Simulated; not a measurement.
Reactions of C2H4BFO (`C=C(F)BO`).

Isolated molecules relaxed with PBE0-D4/def2-TZVP; ΔE leaves out vibrations. CBS: MP2 limit from def2 TZ/QZ plus the TZ coupled-cluster correction, frozen cores. This one scheme is used for every species. Elements past krypton have def2 core potentials. For Sn outer-core shells are correlated without core-valence functions, which leaves a few kJ/mol of doubt a bond. One conformer a species, not always the lowest.

(1) Order these by ΔE at CCSD(T)/CBS, lowest first. (Best estimate.)
A. `C=C(F)BO` + `FCOC(F)(F)F` → `OBOCF` + `C=C(F)C(F)(F)F`
B. `C=C(F)BO` + `[F][SnH3]` → `O[BH][SnH2][F]` + `C=CF`
C. `C=C(F)BO` + `N[SiH3]` → `OBN[SiH3]` + `C=CF`
D. `C=C(F)BO` + `C[SiH]1SS1` → `OB[SiH]1SS1` + `C=C(C)F`
E. `C=C(F)BO` + `N[SiH](Cl)Cl` → `C=C(F)BCl` + `N[SiH](O)Cl`
F. `C=C(F)BO` + `O[SiH2]OBF` → `OBOBF` + `C=C(F)[SiH2]O`
G. `C=C(F)BO` + `CCO` → `CCOBO` + `C=CF`
H. `C=C(F)BO` + H–F → `C=C(F)F` + `BO`

Largest T1 diagnostic: 0.015, for `OB[SiH]1SS1`.

Answers

(1) G (-111.5 kJ/mol), A (-102.6 kJ/mol), C (-89.4 kJ/mol), B (+20.1 kJ/mol), F (+28.8 kJ/mol), E (+40.7 kJ/mol), D (+68.0 kJ/mol), H (+96.7 kJ/mol).

Wall times of runs on species here (2 to 12 atoms): PBE0-D4/def2-TZVP relaxation (23 runs), 0.76 to 71 s each; PBE0-D4/def2-TZVP vibrational analysis (21 runs), 1.2 s to 2.7 min each. They ran on 2 to 4 threads of various AMD EPYC, Arm Neoverse and Intel Xeon processors (where recorded). Some hosts were shared with other jobs. The program was a development build.
